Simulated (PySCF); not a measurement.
# Electronic absorption of C5H12O2Si

Compound: C₅H₁₂O₂Si.
SMILES: `CCO[C@@H]1CO[SiH2]C1`

Method used: TDDFT wB97X-D/def2-SVPD, vertical, gas phase, core orbitals frozen in the response in PySCF 2.14.0, density-fitted response routines. The structure is a single PBE0-D3(BJ)/def2-SVP conformer in the gas phase; no vibrational or solvent corrections.

| state | E (eV) | λ (nm) | ν̃ (cm⁻¹) | f | main configurations (H = HOMO, L = LUMO) |
| --- | --- | --- | --- | --- | --- |
| S1 | 7.07 | 175.4 | 57020 | 0.0003 | H-1→L (77%), H-1→L+1 (13%) |
| S2 | 7.51 | 165.1 | 60570 | 0.022 | H→L+1 (59%), H→L+2 (14%), H→L (12%) |
| S3 | 7.56 | 164.0 | 60970 | 0.044 | H→L (53%), H-2→L (16%), H→L+1 (13%) |
| S4 | 7.82 | 158.6 | 63070 | 0.024 | H-1→L+1 (63%), H-1→L (8%) |
| S5 | 8.13 | 152.5 | 65560 | 0.020 | H→L+4 (43%), H→L+2 (18%), H→L+1 (10%) |
| S6 | 8.24 | 150.4 | 66470 | 0.016 | H→L+3 (21%), H→L+2 (20%), H-2→L (19%) |
| S7 | 8.30 | 149.5 | 66910 | 0.011 | H-2→L (27%), H-2→L+1 (24%), H→L+2 (14%) |
| S8 | 8.47 | 146.3 | 68350 | 0.013 | H→L+5 (77%) |
| S9 | 8.55 | 145.0 | 68950 | 0.017 | H-1→L+3 (36%), H-1→L+4 (16%), H-1→L+2 (15%) |
| S10 | 8.64 | 143.6 | 69650 | 0.0059 | H-3→L (46%), H-1→L+4 (11%) |

Triplets, Tamm–Dancoff:

```csv
state,E (eV),λ (nm),"main configurations (H = HOMO, L = LUMO)"
T1,6.80,182.4,"H-1→L (77%), H-1→L+1 (9%)"
T2,7.22,171.8,"H→L (53%), H-2→L (21%), H-3→L (9%)"
T3,7.43,166.8,"H→L+1 (68%), H→L+2 (11%)"
T4,7.68,161.5,H-1→L+1 (61%)
```

The lowest singlet lies at 7.07 eV (175 nm, vacuum ultraviolet) and is dark (f under 0.0005); its leading configuration is HOMO-1→LUMO (77%). The most intense listed level is S3 at 7.56 eV (164 nm, f = 0.044), 0.49 eV above S1. Löwdin shares by element: HOMO oxygen 51% or more, carbon 27% or more (atoms not listed hold the other 21%); LUMO silicon 36%, hydrogen 24% or more, oxygen 12% or more (atoms not listed hold the other 28%). The oscillator strengths of these states sum to 0.173; summed over the whole spectrum of an exact calculation they would give the number of electrons, 72 (Thomas–Reiche–Kuhn). Weighted by f, the mean energy of these states is 7.97 eV. Orbital energies (eV): HOMO-3 -11.09, HOMO-2 -10.52, HOMO-1 -9.79, HOMO -9.44, LUMO 2.00, LUMO+1 2.16, LUMO+2 2.57. No computed singlet lies in the visible range (380 to 750 nm); the lowest, at 175 nm, stands 3.81 eV above its violet end (3.26 eV). All these states lie below the vertical ionisation energy of 9.59 eV (ΔSCF). Only the lowest 10 singlets were computed, as vertical energies without vibronic structure.

On an Arm Neoverse V1 with one thread, shared host with 32 logical CPUs at a one-minute load of 27, this took 9.6 min of wall time and 1.2 GiB of memory at its peak.

Without π bonds the low states are Rydberg-like; a valence basis with one diffuse set may place them up to an eV too high.
